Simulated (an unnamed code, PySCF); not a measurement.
Breaking the N5–H6 bond in H6InN (SMILES N.[InH3]) (multiplicity 1 held, fragments rigid). Energies count from the point at 1.014 Å.
Geometry at that point (charge 0, multiplicity 1):
```xyz
8

In    -0.320    -0.050     0.236
H      0.540    -0.803     1.550
H     -0.724     1.640     0.353
H     -1.211    -1.054    -0.872
N      1.619     0.251    -1.196
H      1.356     0.696    -2.069
H      2.048    -0.642    -1.414
H      2.315     0.833    -0.743
```

U- levels take the lowest unrestricted solution at each point, which mixes spins at long bonds. Active spaces are followed from a long bond inwards. Levels need not reach the same state.

Cores are frozen in the correlated methods. Filled d and f shells under p-block atoms count as core. Rows in LANL2DZ carry no dispersion term and start afresh at each structure. LANL2DZ brings its own core potentials from Na on.

Codes used: unnamed code (Gaussian orbitals); PySCF for LANL2DZ rows. Each number belongs to the level named beside it. In def2 rows elements past Kr take small-core potentials, without spin–orbit coupling.

**Question.** What energy at R = 3.245 Å does CASSCF(2,2)/def2-TZVPP give?

**Answer.** 445 kJ/mol

**Question.** Estimate the energy at R = 3.245 Å that U-B3LYP/def2-TZVPP returns for this input.

**Answer.** 498 kJ/mol

**Question.** Estimate the energy at R = 3.245 Å that U-HF/LANL2DZ returns for this input.

**Answer.** 395 kJ/mol

Doubts at one or more of the structures used: a spin-contaminated determinant (U-HF/LANL2DZ, U-B3LYP/def2-TZVPP).

The unnamed code is a first-principles code.
